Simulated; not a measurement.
Species: Mo0.5-. Configuration: [Kr] 4d(up 2.5, down 2.5) 5s(up 0.75, down 0.75) (fractional occupations, a model configuration). Method: scalar-relativistic Kohn-Sham, PBE, spin-polarised, spherical densities, point nucleus; computed with a radial shooting solver on a logarithmic mesh with Libxc functionals.

Normalised radial functions P(r) = r R(r), r in bohr:

r,4s
0.001192,0.0403
0.001602,0.0524
0.002154,0.0678
0.002896,0.0869
0.003894,0.1101
0.005235,0.1372
0.007038,0.1671
0.009387,0.1961
0.01262,0.2205
0.01697,0.2304
0.02281,0.2127
0.03067,0.1524
0.04124,0.0384
0.05544,-0.1231
0.07454,-0.2918
0.1002,-0.3834
0.1347,-0.2953
0.1812,0.0119
0.2436,0.4091
0.3249,0.5973
0.4368,0.3314
0.5872,-0.3267
0.7895,-0.9407
1.061,-1.0900
1.427,-0.7723
1.919,-0.3519
2.58,-0.1005
3.468,-0.0166
4.663,-0.0014
6.269,0.0000
8.428,0.0000
11.33,0.0000

4s: eigenvalue -61.525 eV, 3 radial nodes at r = 0.0445, 0.180, 0.513 bohr, <r> = 1.11 bohr, 90 % of the charge inside 1.61 bohr.

Run time: the calculation behind this took 0.2 s of wall time on one thread (processor not recorded).
